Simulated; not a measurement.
Reactions of Cl$_{2}$H$_{4}$N$_{2}$Si, SMILES `N[Si](N)(Cl)Cl`.

Isolated molecules relaxed with PBE0-D4/def2-TZVP; ΔE leaves out vibrations. CCSD(T)/CBS is the MP2 limit (def2-TZVPP, def2-QZVPP) plus CCSD(T) − MP2 in def2-TZVPP, frozen cores. This one scheme is used for every species. Functionals use def2-TZVPP. Each species was taken in one conformer, which may not be the lowest.

| reaction | ωB97M-V (kcal/mol) |
| --- | --- |
| `N[Si](N)(Cl)Cl` + NH₃ → `N[Si](N)(N)Cl` + HCl | 10.6 |
| `N[Si](N)(Cl)Cl` + H₂ → `N[SiH](N)Cl` + HCl | 21.6 |
| `N[Si](N)(Cl)Cl` + `N[SiH](Cl)Cl` → `N[Si](Cl)(Cl)[Si](N)(Cl)Cl` + NH₃ | 20.3 |
| `N[Si](N)(Cl)Cl` + CH₄ → `C[Si](N)(Cl)Cl` + NH₃ | 16.4 |
| `N[Si](N)(Cl)Cl` + H₂O → `N[Si](O)(Cl)Cl` + NH₃ | -8.6 |
| `N[Si](N)(Cl)Cl` + `N[SiH3]` → `N[SiH](Cl)Cl` + `NN[SiH3]` | 61.1 |
| `N[Si](N)(Cl)Cl` + `C[SiH](N)Cl` → `N[SiH](Cl)[Si](N)(Cl)Cl` + CH₃NH₂ | 41.8 |
| `N[Si](N)(Cl)Cl` + `C#N` → `N#C[Si](N)(N)Cl` + HCl | 14.7 |
| `N[Si](N)(Cl)Cl` + `N[Si@H](F)C[Si@@H](N)F` → `N[SiH](F)[Si](N)(Cl)Cl` + `NC[SiH](N)F` | 48.8 |
| `N[Si](N)(Cl)Cl` + SiH₄ → `N[Si](N)([SiH3])Cl` + HCl | 29.1 |

Question: Give the CCSD(T)/CBS values in the same order. (Best estimate.)

Answer: Computed: 10.7, 21.0, 19.1, 16.2, -8.0, 62.4, 40.7, 14.4, 47.8, 27.3 kcal/mol.

Largest T1 diagnostic: 0.014, for `C#N`.

Wall times of runs on species here: PBE0-D4/def2-TZVP vibrational analysis (19 runs), 0.15 s to 4.5 min each. They ran on 2 to 4 threads of various AMD EPYC, Arm Neoverse and Intel Xeon processors (where recorded), plus one NVIDIA H100 GPU for one of the runs. Some shared hosts and GPUs; development build.
